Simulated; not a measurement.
**A geometry optimisation of CH2GaInS with r2SCAN-D4/def2-SVP**

The starting geometry of this gas-phase singlet was optimised with GFN2-xTB.

```yaml
atoms:
  - { symbol: C, position_ang: [-0.0651, 0.8309, 0.6971] }
  - { symbol: Ga, position_ang: [-1.2551, -1.5580, 0.3767] }
  - { symbol: In, position_ang: [1.0470, 1.8676, 2.5558] }
  - { symbol: S, position_ang: [-0.1467, -0.4254, 2.0986] }
  - { symbol: H, position_ang: [-1.0939, 1.0832, 0.3810] }
  - { symbol: H, position_ang: [0.4606, 0.3769, -0.1619] }
```

Predict what it relaxes into with r2SCAN-D4/def2-SVP.

A new bond forms, giving a structure given below by its coordinates. Distances that change by over a tenth: C1–In3 (2.40 → 2.77 Å). Contacts that close: C1–Ga2 (2.69 → 2.14 Å).

The energy falls by 0.24 eV over 15 steps:

```tsv
step	E − E(last) (eV)
1	0.239
3	0.099
4	0.083
6	0.072
7	0.071
9	0.061
10	0.049
12	0.001
13	0.000
15	0.000
```

Final geometry (Å):

```xyz
6

C    -0.3121    0.4026    0.5455
Ga   -1.2556   -1.5087    0.3168
In    1.0250    1.9004    2.4495
S    -0.0923   -0.3901    2.2069
H    -1.0143    1.2492    0.4943
H     0.5960    0.5218   -0.0658
```

No frequencies were run, so the end isn't proven a minimum. Atoms past krypton carry core potentials, without spin–orbit terms. Run with an electronic-structure code, 78 s on 1 thread of Arm Neoverse V2 (shared host).
